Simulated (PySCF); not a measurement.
# Calibrating a computed adiabatic ionisation energy

Energies: ωB97X-D3(BJ)/ma-def2-TZVP (PySCF, density fitting, integration grid level 2) on PBE0-D3(BJ)/def2-SVP structures. Zero-point energies come from unscaled PBE0-D3(BJ)/def2-SVP harmonic frequencies.

```
                                 molecule  computed / eV  measured / eV
methyl diselenide, `C[Se][Se]C` (C2H6Se2)           7.99           8.10
                          `CSSC` (C2H6S2)           8.25           7.40
     ethyl methyl sulfide, `CCSC` (C3H8S)           8.52           8.55
               thietane, `C1CSC1` (C3H6S)           8.58           8.61
           1-propanethiol, `CCCS` (C3H8S)           9.16              ?
           hydrogen peroxide, `OO` (H2O2)          10.50          10.58
        carbon monoxide, `[C-]#[O+]` (CO)          14.29          14.01
```

Fit a straight line to the complete rows and predict the measured value of 1-propanethiol, `CCCS` (C3H8S).

measured = -0.062 + 0.9913·computed (6 points, rms 0.34 eV, correlation 0.988). At 9.16 this gives 9.02 eV; the measured value is 9.20 eV, so the fit is off by 0.18.

Measured values: NIST Chemistry WebBook, evaluated or the median of agreeing entries.

dimethyl disulfide: the gap is larger than usual, and may come from another state, site, conformer or species, from an onset or band maximum that doesn't mark the energy named, from the functional or basis, or from an outlying measurement.

(1-propanethiol) Run with `OMP_NUM_THREADS=1 python redox_run.py task.json out` on 1 thread of Intel Xeon Platinum 8488C, a shared host. Structures, frequencies and single points: 7.8 min of wall time.
